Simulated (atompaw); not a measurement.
**Logarithmic derivatives: phosphorus (P), PAW (atompaw)**

atompaw 4.2.0.5 input, output lines left out:

```
P 15
GGA-PBESOL scalarrelativistic loggrid 1500 logderivrange -3 5 201
3 3 0 0 0 0
3 1 3
0 0 0
c
c
v
c
v
2
1.65 1.50 1.30 1.20
y
-0.7
n
y
0.15
n
y
-0.2
n
custom polynom2 7 10 vanderbiltortho besselshape
3 0 ultrasoft
1.65
1.65
1.55
1.55
1.50
```

The phase is arctan(r·u′/u) with u = r·R(r), unwrapped; energies in Ry, scanned from -3 to 5 Ry. A pole is an energy at which the radial function vanishes at the test radius. The pseudo phase is shifted by a multiple of π to meet the all-electron one at the reference energy, and phase errors are pseudo minus all-electron; the curves can meet again beyond the range given. Levels narrower than the energy grid can be missing from the lists of poles.

| channel | radius (bohr) | reference energy (Ry) | poles, all-electron | poles, pseudo | unbroken range about the reference energy with phases within 0.05 rad | phase error 1 Ry above the reference energy (rad) |
| --- | --- | --- | --- | --- | --- | --- |
| s | 1.66 | -1.02 | 3.64 | 3.65 | the whole range | +0.000 |
| p | 1.66 | -0.40 | 4.64 | 4.44 | the whole range | -0.000 |
| d | 1.66 | -0.20 | 4.94 | none | below 1.0 | +0.024 |

Note: ghost state, extra bound levels that the all-electron valence spectrum of the same l lacks: s at -108.2 eV. A true bound ghost makes a file unfit for plane-wave use.

Phases in the s channel:

```
E (Ry)  all-electron  pseudo
 -3.00         0.984   0.984
 -2.52         0.861   0.861
 -2.04         0.665   0.665
 -1.56         0.342   0.342
 -1.08        -0.134  -0.134
 -0.60        -0.616  -0.616
 -0.12        -0.949  -0.949
  0.36        -1.152  -1.152
  0.84        -1.280  -1.280
  1.32        -1.367  -1.367
  1.80        -1.429  -1.429
  2.28        -1.477  -1.477
  2.76        -1.516  -1.515
  3.24        -1.548  -1.547
  3.72        -1.575  -1.574
  4.20        -1.600  -1.599
  4.68        -1.623  -1.621
```

Run time: the atompaw run behind this took 1.3 s (wall time) on one thread (processor not recorded).
